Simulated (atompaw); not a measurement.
neptunium (Np): one change to a PAW (atompaw) potential, before and after

neptunium (Np), PAW, made with atompaw 4.2.0.5 (PBEsol, scalar-relativistic). Core [Xe] 4f14 5d10, reference 5f4 6s2 6p6 6d1.5 7s1.5 7p0. Waves: 6s (bound): rc 1.70 bohr; 7s (bound): rc 2.50 bohr; 6p (bound): rc 3.00 bohr; 7p (bound, empty): rc 3.00 bohr; 6d (bound): rc 3.00 bohr; 6d channel at 1.2 Ry: rc 3.00 bohr; 5f (bound): rc 3.00 bohr; 5f channel at 1.1 Ry: rc 3.00 bohr. Local part: troulliermartins scheme with l = 4 at 0 Ry, radius 2.35 bohr. Core correction: smooth core density matched at 2.95 bohr. Augmentation charge: sinc compensation charge, radius 2.35 bohr; PAW radius 3.00 bohr; waves and projectors: modrrkj vanderbiltortho.

Change: local potential troulliermartins scheme with l = 4 at 0 Ry, radius 2.02 bohr.

Cutoffs: the cutoffs (Ry, on a coarse ladder) from which the occupation-weighted sum of valence levels, in a spherical-Bessel basis at the reference potential, stays within 10 and 1 mRy of its value at 400 Ry; they do not see the model core or the augmentation charge, which bear on the density cutoff.

What does the change do?

The potential gets softer (15 Ry and 30 Ry → 15 Ry and 25 Ry); both files keep a bound ghost (d, p); the range in which the p phases agree widens (upper end 1.2 → at the end of the scan).

```tsv
quantity	base	changed
cutoff, loose	15 Ry	15 Ry
cutoff, tight	30 Ry	25 Ry
bound ghosts	p, d	p, d
s: phases at 3.02 bohr within 0.05 rad from the reference energy up to (Ry; the scan ends near 5)	3.6	3.1
p: phases at 3.02 bohr within 0.05 rad from the reference energy up to (Ry; the scan ends near 5)	1.2	to the end of the scan
d: phases at 3.02 bohr within 0.05 rad from the reference energy up to (Ry; the scan ends near 5)	-0.1	-0.1
f: phases at 3.02 bohr within 0.05 rad from the reference energy up to (Ry; the scan ends near 5)	-0.3	-0.3
lowest overlap eigenvalue by channel	s 0.32, p 0.92, d 1.00, f 1.00	s 0.18, p 0.92, d 1.00, f 1.00
```

 A true bound ghost makes a file unfit for plane-wave use even where its test errors are small: the radial tests pick states by their node count and pass the ghost by. The cutoffs see the waves, projectors and local potential, not the compensation charge or the core.

The phases are scanned on a grid, which can step over a narrow ghost, so a range of agreement may be shorter than given.

Timing: of two timed runs behind this, the shorter took 26 s of wall time and the longer 27 s, on one thread (processor not recorded). Launch command: `atompaw < Np.input > Np.log`.
